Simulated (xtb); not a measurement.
xtb input:

```bash
xtb mol.xyz --gfn 1 --sp --chrg -1 --uhf 0
```
mol.xyz:
```
7

F     -1.05585906    -0.76533422    -0.06923372
O      0.75895965     0.15060829    -1.57133207
H      0.76047728     1.02197646    -1.16283373
H      0.01375699    -0.30736923    -1.04543384
O      0.24135881     0.57446761     1.63692393
H      1.10263810     0.32849352     1.28500004
H     -0.37668857     0.04430007     1.02163606
```

Which total energy does the run end on?

-16.93880 Eh (GFN1-xTB).

It need not be the lowest isomer of its formula.
